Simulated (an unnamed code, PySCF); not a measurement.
Reaction R1 + R2 → P1 + P2, each structure at its B3LYP-D3(BJ)/def2-TZVP stationary point, reached from a drawn start (curvature not checked).
R1: H atom, charge 0, multiplicity 2.
P1: H2 (SMILES [H][H]), charge 0, multiplicity 1.
R2: C2H6O (SMILES COC), charge 0, multiplicity 1.
P2, C2H5O (SMILES [CH2]OC) (charge 0, multiplicity 2, Z-matrix in Å and degrees):
```
O
C 1 1.3519
H 2 1.0790 1 114.02
H 2 1.0842 3 121.79 1 -153.26
C 1 1.4200 2 115.24 3 -176.74
H 5 1.0876 1 107.02 2 177.77
H 5 1.0937 6 109.69 1 -120.06
H 5 1.0949 6 109.52 7 -119.95
```

```csv
level,reaction energy (kcal/mol),minus CCSD(T)/cc-pVTZ,cost
HF/cc-pVDZ,-1.78,4.08,-
HF/cc-pVTZ,-3.67,2.19,-
SVWN5/def2-TZVPP,-4.34,1.52,×0.6
r2SCAN/def2-TZVPP,-9.39,-3.53,×2
B97M-V/def2-TZVPP,-5.73,0.13,×3
M06-2X/def2-TZVPP,-5.52,0.34,-
CAM-B3LYP/def2-TZVPP,-8.23,-2.37,×1
wB97X-V/def2-TZVPP,-5.64,0.22,×3
B2PLYP/def2-TZVPP,-7.28,-1.42,×2
MP2/cc-pVDZ,0.45,6.31,-
MP2/cc-pVTZ,-1.31,4.56,-
MP2/cc-pVQZ,-1.43,4.43,×2
CCSD/cc-pVTZ,-6.30,-0.44,-
CCSD(T)/cc-pVTZ,-5.86,0.00,×20
```

 The comparison column counts from a level with limits of its own.

P less R. No zero-point or thermal terms; singlets are restricted closed shells; open shells are unrestricted.

Correlated levels freeze the cores.

Programs: unnamed code (Gaussian basis) for Hartree–Fock, density functionals and correlated methods; PySCF for M06-2X. Each number belongs to the level named beside it.

Costs are rough ratios of core time to PBE/def2-TZVPP (about 4 s over the structures, on one shared machine); a dash marks a level with no comparable run of its own.

The unnamed code is an electronic-structure program.
